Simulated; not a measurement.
Results of a calculation; reference values are marked as such.
Polarisability of neutral californium, [Rn] 5f10 7s2, at imaginary frequency. Code: a radial shooting solver on a logarithmic mesh with Libxc functionals. Model: scalar-relativistic Kohn-Sham, exchange-only LDA, spin-unpolarised, spherical densities, finite nucleus; Fermi nuclear charge, rms radius 5.84 fm (estimated from 0.836 A^(1/3) + 0.57 fm). Response by self-consistent Sternheimer equations with the Hartree and adiabatic exchange-only LDA kernel, the relativistic mass of each level held fixed and spin-orbit coupling left out.

w (hartree),alpha1(iw) (bohr^3)
0.00266,130.4
0.0143,129.0
0.0360,121.6
0.0697,103.3
0.118,76.09
0.186,49.97
0.280,31.15
0.413,19.48
0.605,12.52
0.892,8.157
1.35,5.157
2.12,2.988
3.59,1.481
6.94,0.5552
17.5,0.1221

Static values: alpha1 = 130.5 bohr^3 (19.33 angstrom^3; uncoupled 251.0). C6 = 1924, triple-dipole C9 = 176300 atomic units. One-pole (London) frequency 4 C6 / (3 alpha1^2) = 0.151 hartree, against 0.109 for minus the highest occupied eigenvalue. Recommended static value: 122 bohr^3 (Schwerdtfeger and Nagle, 2023 table).

Beside tabulated values, note that spin-unpolarised runs miss the spin-polarisation part of the exchange energy of open shells.

Timing: the calculation behind this took 0.93 s of wall time on one thread (processor not recorded).
